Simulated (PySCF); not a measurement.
**Inner-shell spinors of the heavy atoms in Ag(OPMe3)I, C3H9AgIOP**

Geometry:
```csv
atom,x (Å),y (Å),z (Å)
Ag1,-1.141,-0.694,-2.736
O2,-1.293,-0.907,-0.590
P3,-0.244,-0.191,0.259
C4,1.433,-0.765,-0.086
C5,-0.558,-0.482,2.011
C6,-0.246,1.596,0.002
H7,2.173,-0.271,0.561
H8,1.671,-0.556,-1.140
H9,1.473,-1.853,0.071
H10,-0.551,-1.566,2.193
H11,0.197,0.005,2.643
H12,-1.556,-0.094,2.261
H13,-0.019,1.802,-1.055
H14,-1.251,1.985,0.224
H15,0.494,2.098,0.641
I16,-0.617,-0.141,-5.193
```

[PySCF 2.14 with density-fitted X2C routines: core levels; PBE0/pcSseg-1 (x2c-TZVPall-2c with s functions decontracted on Ag, x2c-TZVPall-2c with s functions decontracted on I, pcSseg-1 with s functions decontracted on P), no solvent, finite nuclei, PBE0-D3(BJ)/def2-SVP geometry]

Spinor energies are not binding energies: they lack relaxation and carry the functional's self-interaction error, while the splittings of deep shells compare well with spectra.

(1) List the spinor energies −ε of I16 between 25 eV and 9 keV with their spin–orbit splittings (two-component X2C with spin–orbit coupling (screened-nuclear two-electron part)).

(2) List the spinor energies −ε of Ag1 between 25 eV and 9 keV with their spin–orbit splittings (two-component X2C with spin–orbit coupling (screened-nuclear two-electron part)).

Answers

(1) 
```
shell  −ε (eV)  splitting (eV)
   2s   5124.0                
2p1/2   4803.9          298.12
2p3/2   4505.8                
   3s   1043.1                
3p1/2    910.6           56.66
3p3/2    853.9                
3d3/2    621.1           11.72
3d5/2    609.4                
   4s   185.57                
4p1/2   138.80           11.08
4p3/2   127.72                
4d3/2    51.97            1.74
4d5/2    50.23
```

(2) 
| shell | −ε (eV) | splitting (eV) |
| --- | --- | --- |
| 2s | 3757.9 |  |
| 2p1/2 | 3489.3 | 175.00 |
| 2p3/2 | 3314.3 |  |
| 3s | 698.3 |  |
| 3p1/2 | 591.2 | 31.26 |
| 3p3/2 | 560.0 |  |
| 3d3/2 | 370.8 | 6.17 |
| 3d5/2 | 364.6 |  |
| 4s | 100.33 |  |
| 4p1/2 | 66.16 | 5.18 |
| 4p3/2 | 60.99 |  |

The PySCF run behind this (16 atoms in its input) took 26 min of wall time on one thread of Arm Neoverse N1, with a peak memory of 2.5 GiB. The host was shared with other jobs.
